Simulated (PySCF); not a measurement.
Two species compared at the same levels of theory.

First species: C5H10OSi.
SMILES with atom numbers: `[CH2:1]=[C:2]([O:3][SiH3:4])[CH:5]1[CH2:6][CH2:7]1` (hydrogens: H8, H9 on C1; H10, H11, H12 on Si4; H13 on C5; H14, H15 on C6; H16, H17 on C7)

Structure used (PBE0-D3(BJ)/def2-SVP), in Å, numbered top down from 1:
```
atom  x, y, z in Å
C1     0.583    1.354   -0.795
C2     0.516    0.417    0.163
O3     1.570    0.059    0.938
Si4    3.130    0.681    0.864
C5    -0.698   -0.364    0.523
C6    -1.705   -0.768   -0.522
C7    -2.068    0.263    0.491
H8     1.503    1.900   -1.016
H9    -0.295    1.604   -1.391
H10    3.881   -0.047    1.920
H11    3.126    2.148    1.138
H12    3.734    0.430   -0.479
H13   -0.500   -1.080    1.324
H14   -1.507   -0.441   -1.547
H15   -2.149   -1.764   -0.442
H16   -2.768   -0.005    1.287
H17   -2.122    1.307    0.172
```

Second species: C7H15GaO.
SMILES with atom numbers: `[CH2:1]1[CH2:2][CH2:3][O+:4]([GaH2-:5][CH:6]2[CH2:7][CH2:8]2)[CH2:9]1` (hydrogens: H10, H11 on C1; H12, H13 on C2; H14, H15 on C3; H16, H17 on Ga5; H18 on C6; H19, H20 on C7; H21, H22 on C8; H23, H24 on C9)

Cartesian coordinates in Å at the PBE0-D3(BJ)/def2-SVP level; atoms count from 1:
```xyz
24
C7H15GaO angstrom
C     -2.8185   -0.1208    0.6201
C     -2.0563   -1.2762   -0.0557
C     -1.0685   -0.5606   -0.9652
O     -0.7599    0.6426   -0.2629
Ga     0.8984    0.6266    1.1039
C      2.1843   -0.3893    0.0134
C      2.5147    0.0662   -1.3937
C      3.5310    0.2183   -0.3127
C     -1.9913    1.1263    0.2762
H     -3.8444   -0.0229    0.2373
H     -2.8815   -0.2716    1.7060
H     -2.7118   -1.9611   -0.6111
H     -1.5084   -1.8645    0.6942
H     -0.1252   -1.0908   -1.1468
H     -1.5211   -0.2907   -1.9359
H      1.0891    2.1952    1.1721
H      0.1325   -0.0993    2.2909
H      2.2114   -1.4770    0.1532
H      2.6928   -0.6971   -2.1582
H      2.0274    0.9679   -1.7802
H      4.4035   -0.4415   -0.3340
H      3.7506    1.2268    0.0528
H     -2.4834    1.7472   -0.4912
H     -1.7484    1.7624    1.1376
```

Levels: CAM-B3LYP/def2-SVPD for HOMO energy, LUMO energy, HOMO–LUMO gap and static isotropic polarisability; TDDFT CAM-B3LYP/def2-SVPD for lowest singlet excitation; TDA CAM-B3LYP/def2-SVPD for lowest triplet excitation (Tamm–Dancoff); ΔSCF CAM-B3LYP/def2-SVPD for vertical ionisation energy. Geometries: PBE0-D3(BJ)/def2-SVP. All species are isolated and taken at one optimised geometry, non-relativistic unless stated; the electronic structure was computed with PySCF and density fitting.

The conformers computed, where there is a choice (atom-mapped SMILES and torsion angles):
- `[CH2:1]=[C:2]([O:3][SiH3:4])[CH:5]1[CH2:6][CH2:7]1`: C1–C2–O3–Si4 0°, C1–C2–C5–C6 34°

The conformers of `C1CC[O+]([GaH2-][CH]2CC2)C1` aren't listed.

(1) Which of the two has the higher S1 energy, and by how much?

(2) Which has the higher HOMO–LUMO gap?

(3) Which of the two has the higher HOMO energy, and by how much?

(4) Which of the two has the higher vertical ionisation energy, and by how much?

(5) Which has the higher T1 energy?

(6) Which of the two has the higher static isotropic polarisability, and by how much?

(7) Which has the higher LUMO energy?

## Answers

(1) The second: 6.37 eV against 6.12 eV, a difference of 0.25 eV.

(2) The second: 9.25 eV against 8.99 eV, a difference of 0.26 eV.

(3) The first: -7.84 eV against -8.28 eV, a difference of 0.44 eV.

(4) The second: 8.94 eV against 8.51 eV, a difference of 0.43 eV.

(5) The second: 6.07 eV against 4.11 eV, a difference of 1.96 eV.

(6) The second: 113.3 au against 88.1 au, a difference of 25.2 au.

(7) The first: 1.15 eV against 0.97 eV, a difference of 0.18 eV.

On the first: The vertical singlet–triplet gap S1 − T1 is 2.01 eV (TDDFT singlet less Tamm–Dancoff triplet). No computed singlet falls in the visible range (750 to 380 nm, 1.65 to 3.26 eV); S1 lies 2.86 eV above its blue end.

On the second: The vertical singlet–triplet gap S1 − T1 is 0.30 eV (TDDFT singlet less Tamm–Dancoff triplet; S1: HOMO→LUMO+1, weight 0.54; T1: HOMO→LUMO+1, weight 0.48). The 10 singlets span 6.37 to 7.86 eV, and their oscillator strengths add up to 0.30. Relativistic effects, spin–orbit coupling among them, are left out although an element past zinc is present.

Of two timed runs behind this (TDDFT CAM-B3LYP/def2-SVPD; inputs of 17 to 24 atoms), the shorter took 92 s of wall time and the longer 12 min, on one thread of Arm Neoverse V1 or Arm Neoverse V2. The hosts were shared with other jobs, which can slow a run.
